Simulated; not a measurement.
All-electron atom: Cu3+ in [Ar] 3d8. Calculated with a radial shooting solver on a logarithmic mesh with Libxc functionals: scalar-relativistic Kohn-Sham, r2SCAN, spin-polarised, spherical densities, finite nucleus; open shells are filled with parallel spins first; meta-GGA in the generalised Kohn-Sham scheme; Fermi nuclear charge, rms radius 3.8823 fm.

Radial electron density D(r) = 4 pi r^2 rho(r):

r (bohr),D(r) (e/bohr),spin D(r)
0.002624,1.405,-0.0000307
0.002911,1.693,-0.0000370
0.003256,2.066,-0.0000451
0.003613,2.480,-0.0000541
0.004009,2.970,-0.0000648
0.004449,3.548,-0.0000773
0.004936,4.227,-0.0000921
0.005477,5.020,-0.000109
0.006078,5.941,-0.000129
0.006744,7.004,-0.000152
0.007483,8.224,-0.000179
0.008303,9.610,-0.000209
0.009213,11.17,-0.000242
0.01031,13.06,-0.000283
0.01143,14.99,-0.000324
0.01269,17.09,-0.000369
0.01408,19.33,-0.000417
0.01562,21.67,-0.000468
0.01733,24.07,-0.000520
0.01923,26.46,-0.000571
0.02134,28.75,-0.000622
0.02368,30.85,-0.000668
0.02628,32.66,-0.000709
0.02916,34.06,-0.000742
0.03235,34.98,-0.000761
0.03618,35.35,-0.000757
0.04015,35.09,-0.000718
0.04455,34.28,-0.000618
0.04943,33.04,-0.000410
0.05485,31.54,-0.0000109
0.06086,30.02,0.000726
0.06753,28.77,0.00205
0.07494,28.07,0.00435
0.08315,28.15,0.00825
0.09226,29.13,0.0147
0.1024,30.97,0.0251
0.1145,33.65,0.0430
0.1271,36.34,0.0688
0.141,38.68,0.107
0.1564,40.09,0.160
0.1736,40.12,0.235
0.1926,38.53,0.335
0.2137,35.40,0.466
0.2371,31.17,0.631
0.2631,26.52,0.831
0.292,22.28,1.06
0.324,19.18,1.32
0.3624,17.59,1.62
0.4021,17.75,1.89
0.4461,19.05,2.13
0.495,20.75,2.31
0.5493,22.07,2.40
0.6095,22.41,2.40
0.6763,21.51,2.30
0.7504,19.45,2.12
0.8327,16.58,1.86
0.9239,13.34,1.58
1.025,10.15,1.28
1.138,7.331,0.989
1.272,4.883,0.712
1.412,3.189,0.496
1.567,1.991,0.326
1.738,1.188,0.201
1.929,0.6749,0.114
2.14,0.3624,0.0599
2.375,0.1819,0.0284
2.635,0.08421,0.0120
2.924,0.03546,0.00440
3.244,0.01338,0.00138
3.6,0.004453,0.000349
4.026,0.001163,0.0000567
4.468,0.0002835,0.00000515

D(r) has 3 maxima, at r = 0.0365, 0.165, 0.595 bohr, and minima at 0.0780, 0.377 bohr, inside which lie 2.09, 10.84 electrons.

Cost: the calculation behind this took 0.39 s on one thread (processor not recorded).
